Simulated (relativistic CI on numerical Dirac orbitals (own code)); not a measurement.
Line list: Electric-dipole lines, Lr⁵⁸⁺

These numbers are calculated, not measured: Dirac-Coulomb-Breit CI, KLI orbitals optimised for each configuration, QED by a radiative potential, unscaled Slater integrals (own radial code, finite nucleus).

CI space (outside the closed core [Ar] 3d10): 4s2 4p6 4d9, 4s2 4p6 4d8 4f, 4s2 4p5 4d10, 4s2 4p5 4d9 4f, 4s 4p6 4d10, 4s 4p6 4d9 4f, 4s2 4p6 4d8 5s, 4s2 4p6 4d7 4f 5s, 4s2 4p6 4d8 5p, 4s2 4p5 4d9 5s, 4s2 4p6 4d8 5f, 4s2 4p6 4d7 5s 5p, 4p6 4d10 4f, 4s2 4p5 4d9 5d, 4s 4p6 4d9 5s, 4s2 4p6 4d8 6p, 4p6 4d10 5p, 4p6 4d9 4f2, 4p6 4d8 4f3, 4p5 4d10 4f2, 4p5 4d9 4f3, 4p6 4d8 4f2 5s, 4p6 4d10 5s, 4p5 4d10 4f 5s, 4p6 4d9 5s2, 4p6 4d8 4f 5s2, 4p5 4d10 5s2, 4p5 4d9 4f 5s2. Double excitations out of closed p, d and f shells are left out; levels of such configurations are missing from the list, as are those of other unlisted configurations, and high levels can miss mixing partners. These lack a partner that the ground configuration has and come out too high: 4s2 4p6 4d8 5p, 4s2 4p5 4d9 5s, 4s2 4p6 4d8 5f, 4s2 4p5 4d9 5d, 4s2 4p6 4d8 6p.

| λ vac (nm) | Lower | Upper | A (s⁻¹) | E lower (Ry) | E upper (Ry) |
| --- | --- | --- | --- | --- | --- |
| 0.99257 | 4s2 4p6 4d9 2D_5/2 [1] | 4s2 4p6 4d8 5p 2F°_7/2 [188] | 1.19e+13 | 0.0000 | 91.8090 |
| 0.99612 | 4s2 4p6 4d9 2D_3/2 [2] | 4s2 4p6 4d8 5p 2D°_3/2 [214] | 1.84e+13 | 7.2664 | 98.7482 |
| 1.4598 | 4s2 4p6 4d9 2D_3/2 [2] | 4s2 4p5 4d10 2P°_1/2 [159] | 3.14e+13 | 7.2664 | 69.6924 |
| 1.4644 | 4s2 4p6 4d8 4f 2K°_15/2 [54] | 4s2 4p5 4d9 4f 2I_13/2 [204] | 1.71e+13 | 34.3809 | 96.6102 |
| 1.4658 | 4s2 4p6 4d8 4f 2K°_13/2 [37] | 4s2 4p5 4d9 4f 2I_11/2 [193] | 1.74e+13 | 32.2281 | 94.3957 |
| 2.5012 | 4s2 4p6 4d9 2D_5/2 [1] | 4s2 4p6 4d8 4f 2P°_3/2 [70] | 1.26e+13 | 0.0000 | 36.4327 |
| 2.5084 | 4s2 4p6 4d9 2D_5/2 [1] | 4s2 4p6 4d8 4f 2F°_5/2 [69] | 2.01e+12 | 0.0000 | 36.3290 |
| 2.5311 | 4s2 4p6 4d9 2D_5/2 [1] | 4s2 4p6 4d8 4f 2F°_7/2 [68] | 1.05e+13 | 0.0000 | 36.0033 |
| 2.5367 | 4s2 4p6 4d9 2D_5/2 [1] | 4s2 4p6 4d8 4f 2D°_5/2 [67] | 8.21e+12 | 0.0000 | 35.9230 |
| 2.5408 | 4s2 4p6 4d9 2D_3/2 [2] | 4s2 4p6 4d8 4f 2F°_5/2 [84] | 1.04e+13 | 7.2664 | 43.1317 |
| 2.5729 | 4s2 4p6 4d9 2D_3/2 [2] | 4s2 4p6 4d8 4f 2D°_3/2 [82] | 8.79e+12 | 7.2664 | 42.6845 |
| 2.9076 | 4s2 4p6 4d8 4f 4I°_15/2 [15] | 4s2 4p5 4d9 4f 4H_13/2 [116] | 4.02e+12 | 26.8128 | 58.1540 |
| 2.9109 | 4s2 4p6 4d8 4f 2I°_13/2 [6] | 4s2 4p5 4d9 4f 2H_11/2 [101] | 4.16e+12 | 24.8588 | 56.1641 |
| 2.9173 | 4s2 4p6 4d8 4f 4F°_7/2 [5] | 4s2 4p5 4d9 4f 4F_5/2 [97] | 2.30e+12 | 24.6410 | 55.8778 |
| 2.9177 | 4s2 4p6 4d8 4f 4H°_13/2 [18] | 4s2 4p5 4d9 4f 4G_11/2 [118] | 3.03e+12 | 27.0899 | 58.3220 |
| 2.9274 | 4s2 4p6 4d8 4f 4H°_11/2 [9] | 4s2 4p5 4d9 4f 4G_9/2 [102] | 3.58e+12 | 25.1568 | 56.2859 |
| 2.9379 | 4s2 4p6 4d8 4f 4G°_9/2 [7] | 4s2 4p5 4d9 4f 4F_7/2 [99] | 3.16e+12 | 24.9950 | 56.0131 |
| 3.1147 | 4s2 4p6 4d8 4f 2I°_13/2 [6] | 4s2 4p5 4d9 4f 2I_13/2 [87] | 9.24e+11 | 24.8588 | 54.1154 |
| 3.1478 | 4s2 4p6 4d9 2D_5/2 [1] | 4s2 4p6 4d8 4f 2F°_5/2 [28] | 1.07e+12 | 0.0000 | 28.9494 |
| 3.1496 | 4s2 4p6 4d9 2D_5/2 [1] | 4s2 4p6 4d8 4f 2G°_7/2 [27] | 1.01e+12 | 0.0000 | 28.9327 |

Terms are leading LS components. Brackets give the number of a level in order of energy, since labels repeat. The list gives strong lines, with weight on those to low levels, without lines whose two gauges differ by over a factor of 2.5, among the lowest 400 of 6322 levels, so that lines to higher ones, which can be the strongest, are missing. Levels whose partners in the same complex of configurations lie outside the list can be far off, and so can their lines. Rates are taken at the computed energies, electric ones in the length gauge.

At this charge energies of transitions that change n are usually good to better than 1 %, and those within a shell (Δn = 0) to a few per cent.

LS names give the leading component of a level, which can be under half, so a name can repeat, a term be missing and a line seem to break the LS rules.

Time and hardware: the calculation behind this needed 14 s on one thread of Arm Neoverse N1. The host was shared with other jobs, which can slow a run.
